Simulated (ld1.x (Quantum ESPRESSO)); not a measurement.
Scattering properties, ultrasoft potential for Sm (Z = 62)

* Element: samarium (Sm)
* Generator: ld1.x (Quantum ESPRESSO) 7.5
* Type: ultrasoft
* Functional: PBE
* Relativity: scalar-relativistic
* Frozen core: [Xe]
* Valence charge: 8
* Reference configuration: 4f5 5d0 6s0 6p0 (charge +3)
* Partial waves: 6s (bound, empty): rcut 2.05, rcutus 2.30 bohr; 6s channel at -1.15 Ry: rcut 2.05, rcutus 2.30 bohr; 6p (bound, empty): rcut 3.05, rcutus 3.50 bohr; 6p channel at 0.3 Ry: rcut 3.05, rcutus 3.50 bohr; 5d (bound, empty): rcut 1.95, rcutus 2.30 bohr; 5d channel at 1.6 Ry: rcut 1.95, rcutus 2.30 bohr; 4f (bound): rcut 0.70, rcutus 0.85 bohr; 4f channel at -2 Ry: rcut 0.70, rcutus 0.85 bohr
* Local potential: all-electron potential smoothed inside 1.40 bohr (lloc = -1)
* Core correction: none
* Augmentation charge: built from norm-conserving waves at rcut, not smoothed further

The phase is arctan(r·u′/u) with u = r·R(r), unwrapped; energies in Ry, scanned from -4 to 5 Ry. A pole is an energy at which the radial function vanishes at the test radius. The pseudo phase is shifted by a multiple of π to meet the all-electron one at the reference energy, and phase errors are pseudo minus all-electron; the curves can meet again beyond the range given. Levels narrower than the energy grid can be missing from the lists of poles. Where the grid stepped over a known ghost or core level, its pole and its step of π were put in at the level’s energy.

Problem. For each channel, where are the poles, and over which energies does the pseudopotential scatter like the atom?

Solution.

```tsv
channel	radius (bohr)	reference energy (Ry)	poles, all-electron	poles, pseudo	unbroken range about the reference energy with phases within 0.05 rad	phase error 1 Ry above the reference energy (rad)
s	3.78	-1.61	-0.87, 3.57	-2.18, -0.88, 3.71	above -2.2	-0.000
p	3.78	-1.24	-3.66, -0.06, 4.62	-0.07	-3.6 to 1.4	-0.003
d	3.78	-1.80	-1.65, 1.47	-1.65, -0.83, 2.19	below -1.3	-2.784
f	3.78	-2.38	-2.38, 0.35, 3.75	-2.38, 0.35, 3.75	the whole range	-0.000
```

Note: ghost states, extra bound levels that the all-electron valence spectrum of the same l lacks: p at -230.0 eV, s at -113.3 eV, s at -29.6 eV (d not tested). A true bound ghost makes a file unfit for plane-wave use. Its overlap operator is not positive definite in a basis up to 400 Ry (lowest eigenvalue d -0.03), so the file is unfit for use: the generalised eigenproblem breaks down once the basis is large enough, and its test numbers describe a broken file.

Phases in the p channel:

```tsv
E (Ry)	all-electron	pseudo
-4.00	1.380	-1.745
-3.52	-1.731	-1.767
-3.04	-1.787	-1.798
-2.56	-1.843	-1.851
-2.08	-1.953	-1.960
-1.60	-2.337	-2.342
-1.12	-4.024	-4.024
-0.64	-4.552	-4.555
-0.16	-4.693	-4.695
0.32	-4.772	-4.773
0.80	-4.848	-4.840
1.28	-4.963	-4.926
1.76	-5.317	-5.088
2.24	-7.024	-5.637
2.72	-7.589	-7.073
3.20	-7.723	-7.526
3.68	-7.786	-7.665
4.16	-7.825	-7.732
4.64	-7.855	-7.773
```

Cost: the run behind this needed 4.1 s (wall time) on one thread (processor not recorded).
